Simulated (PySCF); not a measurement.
A GIAO shielding run with PySCF 2.14.0 with density-fitted response routines (density fitting, non-relativistic, gas phase) on 2-fluorothioanisole (SMILES CSc1ccccc1F):

```
{"job": {"kind": "nmr", "xc": "PBE0", "basis": "pcSseg-1"}, "charge": 0, "multiplicity": 1}
C      2.938247    -0.149808     0.212730
S      1.746250    -1.257890    -0.590536
C      0.194849    -0.483053    -0.273263
C      0.015816     0.685559     0.456054
C     -1.253007     1.207813     0.643704
C     -2.364083     0.581608     0.108426
C     -2.206734    -0.585037    -0.623095
C     -0.940633    -1.099585    -0.801179
F     -0.793333    -2.237250    -1.511312
H      3.911962    -0.590895     0.023022
H      2.890563     0.838820    -0.234138
H      2.754653    -0.111014     1.282457
H      0.863252     1.196437     0.883161
H     -1.367037     2.116544     1.215128
H     -3.349070     0.996052     0.254861
H     -3.049294    -1.099358    -1.057432
```

Hardware: 1 thread of an x86-64 server CPU, shared host. The job also computes population analyses, field gradients, ring-centre shieldings.

**Question.** How large is the calculation?

**Answer.** 74 electrons, 195 basis functions and 1029 auxiliary functions.

**Question.** How long does it take?

**Answer.** 42 s of wall time, with 14 SCF cycles and 5 response iterations. Times on a shared host scatter by some tens of per cent.
